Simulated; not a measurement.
Values are calculated unless marked as measured or tabulated.
All-electron atom: Ag10+ in [Ar] 3d10 4s2 4p(1/2: 2, 3/2: 3) 4d(3/2: 2, 5/2: 0) (not the ground configuration). Level of theory: Dirac Kohn-Sham, BLYP, spin-unpolarised, spherical densities, finite nucleus; Fermi nuclear charge, rms radius 4.5454 fm (a radial shooting solver on a logarithmic mesh with Libxc functionals).

X-ray form factor f0, the Fourier transform of the density (f0(0) = 37):

| sin(theta)/lambda (1/angstrom) | f0 (electrons) |
|---|---|
| 0.05 | 36.792 |
| 0.1 | 36.185 |
| 0.15 | 35.221 |
| 0.2 | 33.967 |
| 0.25 | 32.502 |
| 0.3 | 30.908 |
| 0.4 | 27.633 |
| 0.5 | 24.600 |
| 0.6 | 22.017 |
| 0.8 | 18.110 |
| 1 | 15.181 |
| 1.25 | 12.118 |
| 1.5 | 9.642 |
| 2 | 6.660 |

The run behind this needed 0.15 s (wall time) on one thread (processor not recorded).
